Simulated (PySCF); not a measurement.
Several orderings of computed values.

Species are written as SMILES; each is one conformer at its optimised geometry, gas phase, non-relativistic unless stated; the electronic structure was computed with PySCF and density fitting.

The conformers computed, where there is a choice (atom-mapped SMILES and torsion angles):
- `[CH3:1][CH2:2][C:3]([CH3:4])([CH3:5])[C:6]#[P:7]`: C1–C2–C3–C4 178°
- `[CH3:1][CH2:2][CH2:3][P:4]1[CH:5]=[C:6]1[CH3:7]`: C1–C2–C3–P4 64°, C2–C3–P4–C5 -153°
- `[CH:1]#[C:2][CH2:3][PH:4][CH:5]([CH3:6])[CH3:7]`: C2–C3–P4–C5 84°, C3–P4–C5–C6 159°
- `[CH:1]#[C:2][PH:3][CH2:4][CH2:5][CH2:6][CH3:7]`: C2–P3–C4–C5 -169°, P3–C4–C5–C6 -179°, C4–C5–C6–C7 180°
- `[CH2:1]=[CH:2][c:3]1[cH:4][n:5][c:6]([Cl:7])[n:8]1[SiH3:9]`: C1–C2–C3–C4 -1°
- `[CH:1]#[C:2][CH2:3][P:4](=[CH2:5])([CH3:6])[CH3:7]`: C2–C3–P4–C5 180°
- `[H]/[N:1]=[C:2](/[CH2:3][C:4]#[C:5][SiH3:6])[CH:7]([F:8])[F:9]`: N1–C2–C3–C4 -115°, N1–C2–C7–F8 -7°
- `[CH:1]#[C:2][CH2:3][P:4]([CH3:5])[CH2:6][CH3:7]`: C2–C3–P4–C5 -69°, C3–P4–C6–C7 175°
- `[CH3:1][CH2:2][C:3]1=[CH:4][P:5]1[CH2:6][CH3:7]`: C1–C2–C3–C4 0°, C4–P5–C6–C7 -55°

The conformers of `C=PC1CCCC1` aren't listed.

(1) Rank by HOMO–LUMO gap, highest first (CAM-B3LYP/def2-SVPD at GFN2-xTB geometries).
A. `C#CCPC(C)C`
B. `C=PC1CCCC1`
C. `C(CP1C(=C1)C)C`
D. `CCC(C)(C)C#P`

(2) Rank by electronic spatial extent ⟨r²⟩ about the centre of nuclear charge, lowest first (CAM-B3LYP/def2-SVPD at GFN2-xTB geometries).
A. `C#CPCCCC`
B. `C#CCP(=C)(C)C`
C. `C(P1C(C)=C1)CC`
D. `C=Cc1cnc(Cl)n1[SiH3]`

(3) Give the two extremes of that set in Å².

(4) Rank by lowest triplet excitation (Tamm–Dancoff), lowest first (TDA CAM-B3LYP/def2-SVPD at GFN2-xTB geometries).
A. `CCC(C)(C)C#P`
B. `C#CCPC(C)C`
C. `C#CPCCCC`
D. `C=PC1CCCC1`
E. `C#CCP(=C)(C)C`

(5) Give the two extremes of that set in kJ/mol.

(6) Rank by lowest singlet excitation, lowest first (TDDFT CAM-B3LYP/def2-SVPD at GFN2-xTB geometries).
A. `C1CCCC1P=C`
B. `[H]/N=C(/CC#C[SiH3])C(F)F`
C. `CCCP1C=C1C`
D. `C#CCPC(C)C`
E. `C#CCP(=C)(C)C`
F. `C=Cc1cnc(Cl)n1[SiH3]`

(7) By how much do the two ends of that ranking differ?

(8) Rank by dipole moment, highest first (CAM-B3LYP/def2-SVPD at GFN2-xTB geometries).
A. `C=Cc1cnc(Cl)n1[SiH3]`
B. `C#CCP(C)CC`
C. `C#CCPC(C)C`
D. `C(P(C)(C)=C)C#C`
E. `CCC1=CP1CC`

(9) Rank by smallest rotational constant, highest first (GFN2-xTB).
A. `C#CCPC(C)C`
B. `C(CP(C)(C)=C)#C`
C. `C#CPCCCC`
D. `CCC(C)(C)C#P`
E. `P(C)(CC)CC#C`
F. `[H]/N=C(/CC#C[SiH3])C(F)F`
G. `CCCP1C=C1C`
H. `C=Cc1cnc(Cl)n1[SiH3]`

Results:

(1) A (9.47 eV), D (8.83 eV), C (8.71 eV), B (8.27 eV).

(2) B (1030 bohr²), C (1083 bohr²), A (1640 bohr²), D (1715 bohr²).

(3) `C#CCP(=C)(C)C`: 288 Å²; `C=Cc1cnc(Cl)n1[SiH3]`: 480 Å².

(4) D (2.92 eV), A (3.32 eV), E (4.18 eV), C (4.92 eV), B (5.39 eV).

(5) `C=PC1CCCC1`: 282 kJ/mol; `C#CCPC(C)C`: 520 kJ/mol.

(6) A (4.60 eV), F (4.83 eV), E (4.98 eV), B (5.11 eV), C (5.22 eV), D (6.45 eV).

(7) By 1.85 eV, between `C#CCPC(C)C` and `C=PC1CCCC1`.

(8) A (3.50 D), D (2.62 D), E (1.83 D), B (1.59 D), C (1.38 D).

(9) B (1.375 GHz), D (1.260 GHz), G (1.191 GHz), A (1.077 GHz), E (1.003 GHz), C (0.688 GHz), H (0.631 GHz), F (0.535 GHz).

Run times: 10 timed runs behind this (TDDFT CAM-B3LYP/def2-SVPD; inputs of 16 to 18 atoms) took 54 s to 2.4 min of wall time each (median 2 min), on one thread of various Arm Neoverse and Intel Xeon processors (where recorded). Some hosts were shared with other jobs.
